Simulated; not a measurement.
Values are calculated unless marked as measured or tabulated.
Trend from Cr to Sg: ionisation energy by Delta-SCF between NIST ground configurations, and size. Code: a radial shooting solver on a logarithmic mesh with Libxc functionals. Model: scalar-relativistic Kohn-Sham, r2SCAN, spin-unpolarised, spherical densities, finite nucleus; meta-GGA in the generalised Kohn-Sham scheme; Fermi nuclear charge, rms radius of each element as measured or else 0.836 A^(1/3) + 0.57 fm.

\begin{tabular}{lrrrrrrr}
species & configuration & configuration of the ion & IE (eV) & NIST (eV) & kind & outermost & <r> outermost (bohr) \\ \hline
Cr & [Ar] 3d5 4s1 & [Ar] 3d5 & 6.639 & 6.767 & exp. & 4s & 3.46 \\
Mo & [Kr] 4d5 5s1 & [Kr] 4d5 & 6.634 & 7.092 & exp. & 5s & 3.61 \\
W & [Xe] 4f14 5d4 6s2 & [Xe] 4f14 5d4 6s1 & 8.936 & 7.864 & exp. & 6s & 3.18 \\
Sg & [Rn] 5f14 6d4 7s2 & [Rn] 5f14 6d3 7s2 & 7.648 & 7.8 & semi-emp. & 7s & 3.00 \\
\end{tabular}

Reference values: NIST Atomic Spectra Database (exp. = measured, semi-emp. = semi-empirical, theory = theoretical value adopted there). Spin polarisation and multiplet splitting are left out, so open shells lie too high by an amount that depends on their filling. Spin-orbit splitting is averaged out at the scalar-relativistic level.

Beside tabulated values, note that spin-unpolarised runs miss the spin-polarisation part of the exchange energy of open shells, and scalar-relativistic runs lack spin-orbit coupling.

Timing: 8 timed runs behind this took 0.1 to 0.24 s of wall time each (median 0.17 s), on one thread (processor not recorded).
